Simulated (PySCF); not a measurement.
This PySCF input asks for the NMR shieldings of `P([SiH](C)C)[As](C)C`, C$_{4}$H$_{14}$AsPSi; the geometry comes from PBE0-D3(BJ)/def2-SVP.

```python
import basis_set_exchange as bse
import numpy as np
from pyscf import gto, dft
from pyscf.prop import nmr

atoms = """
C    -1.267613    1.898836   -0.719182
Si   -1.775527    0.136704   -0.298101
C    -3.330746    0.119214    0.760268
P    -0.098400   -0.832090    0.890340
As    1.536673   -0.749173   -0.795243
C     2.450255    0.833686   -0.058608
C     2.715410   -2.096566    0.026173
H    -0.398278    1.909754   -1.395069
H    -1.008445    2.464127    0.189718
H    -2.091697    2.425129   -1.226535
H    -2.027296   -0.618684   -1.567845
H    -4.168339    0.602628    0.231644
H    -3.633139   -0.911065    1.003808
H    -3.163566    0.656939    1.706443
H    -0.529146   -2.158560    0.566539
H     3.419224    0.948653   -0.567572
H     2.613229    0.736518    1.024503
H     1.849072    1.733089   -0.254168
H     3.693977   -2.057642   -0.476483
H     2.848468   -1.916252    1.102782
H     2.286549   -3.097258   -0.126081
"""
names = dict.fromkeys(["C", "Si", "P", "As", "H"], "pcSseg-1")
basis = {el: gto.basis.parse(bse.get_basis(n, elements=[el], fmt="nwchem")) for el, n in names.items()}
mol = gto.M(atom=atoms, basis=basis, charge=0, verbose=0)
mf = dft.RKS(mol, xc="PBE0")
mf.grids.level = 2
mf.grids.alignment = dft.numint.BLKSIZE   # the property module wants whole blocks of grid points
mf.conv_tol = 1e-9
mf.kernel()

calc = nmr.RKS(mf)   # GIAO
C = mf.mo_coeff
Co = C[:, mf.mo_occ > 0]
resp = mf.gen_response(singlet=True, hermi=2)
def vind(x):   # induced exchange potential for any number of trial vectors
    d = np.einsum("pi,xij,qj->xpq", C, 2 * x.reshape(-1, C.shape[1], Co.shape[1]), Co, optimize=True)
    return np.einsum("xpq,pi,qj->xij", resp(d - d.transpose(0, 2, 1)), C, Co, optimize=True).ravel()
mo1, _ = nmr.rhf.solve_mo1(calc, with_cphf=vind)
sigma = calc.kernel(mo1)
for i, s in enumerate(sigma):   # ppm
    w = np.linalg.eigvalsh((s + s.T) / 2)
    print("%2d %-2s iso %8.1f  s11 %8.1f  s22 %8.1f  s33 %8.1f" % (i, mol.atom_pure_symbol(i), w.mean(), *w))
```

**Question.** Give the expected output.

**Answer.** 
```
 0 C  iso    187.2  s11    185.0  s22    186.7  s33    189.8
 1 Si iso    363.9  s11    332.8  s22    370.3  s33    388.7
 2 C  iso    184.7  s11    180.7  s22    182.4  s33    191.2
 3 P  iso    515.2  s11    445.1  s22    486.7  s33    614.0
 4 As iso   1453.6  s11   1393.3  s22   1447.5  s33   1520.0
 5 C  iso    168.4  s11    158.3  s22    161.0  s33    185.8
 6 C  iso    167.2  s11    156.8  s22    158.7  s33    186.2
 7 H  iso     31.0  s11     25.1  s22     31.3  s33     36.7
 8 H  iso     31.3  s11     27.5  s22     29.3  s33     37.0
 9 H  iso     31.0  s11     25.9  s22     27.8  s33     39.2
10 H  iso     26.5  s11     23.0  s22     25.3  s33     31.3
11 H  iso     30.9  s11     26.0  s22     27.9  s33     38.8
12 H  iso     31.0  s11     25.9  s22     29.1  s33     37.9
13 H  iso     31.0  s11     26.6  s22     29.3  s33     37.1
14 H  iso     29.5  s11     23.4  s22     28.1  s33     37.2
15 H  iso     30.3  s11     25.0  s22     26.5  s33     39.3
16 H  iso     30.3  s11     25.8  s22     27.9  s33     37.0
17 H  iso     30.4  s11     24.1  s22     29.6  s33     37.4
18 H  iso     30.2  s11     24.7  s22     26.6  s33     39.3
19 H  iso     30.1  s11     25.2  s22     28.3  s33     36.9
20 H  iso     30.3  s11     25.0  s22     27.4  s33     38.6
```

These numbers come from an equivalent density-fitted implementation of the same equations, which agrees with the script to about 0.01 ppm for H and up to a few tenths of a ppm for heavy atoms, so last digits may differ.

Relativistic effects, spin–orbit coupling among them, are left out; they matter for As and for the light atoms bonded to it.

Size and cost of the density-fitted run: 227 basis functions, 42 s wall time on 1 thread of an Arm Neoverse V2, shared host; peak memory 1.1 GiB.
